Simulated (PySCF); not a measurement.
Atoms are numbered as in `[F:1][C:2]([F:3])([F:4])[C:5]1=[CH:6][GeH2:7][CH:8]=[CH:9]1`. Each H is labelled by its parent atom.

Geometry: PBE0-D3(BJ)/def2-SVP; GIAO absolute shieldings from PySCF, gas phase, non-relativistic, averaged over equivalent atoms.

At PBE0/pcSseg-1 (202 basis functions, 46 s wall time on 1 thread of an Arm Neoverse V2, shared host):
```json
{"atoms": "F1/F3/F4", "σ (ppm)": "260.2"}
{"atoms": "C5", "σ (ppm)": "28.4"}
{"atoms": "C9", "σ (ppm)": "32.9"}
{"atoms": "C8", "σ (ppm)": "45.7"}
{"atoms": "C6", "σ (ppm)": "47.0"}
{"atoms": "C2", "σ (ppm)": "57.9"}
{"atoms": "Ge7", "σ (ppm)": "1468.4"}
{"atoms": "H(C9)", "σ (ppm)": "24.05"}
{"atoms": "H(C6)", "σ (ppm)": "24.32"}
{"atoms": "H(C8)", "σ (ppm)": "24.61"}
{"atoms": "H(Ge7)", "σ (ppm)": "26.41"}
```

Problem. What do these become at KT3/pcSseg-1?

Solution. 
| atoms | σ at KT3/pcSseg-1 | change |
| --- | --- | --- |
| F1/F3/F4 | 250.0 | -10.2 |
| C5 | 38.3 | +9.9 |
| C9 | 43.4 | +10.5 |
| C8 | 57.7 | +12.0 |
| C6 | 60.4 | +13.4 |
| C2 | 58.0 | +0.1 |
| Ge7 | 1472.7 | +4.3 |
| H(C9) | 24.27 | +0.22 |
| H(C6) | 24.79 | +0.47 |
| H(C8) | 25.01 | +0.40 |
| H(Ge7) | 26.67 | +0.26 |

The largest change is at C6 (alkene CH). Cost: 202 basis functions, 41 s wall time on 1 thread of an Arm Neoverse V2, shared host. The order of the carbon signals changes between the two levels.

Relativistic effects, spin–orbit coupling among them, are left out; they matter for Ge and for the light atoms bonded to it.
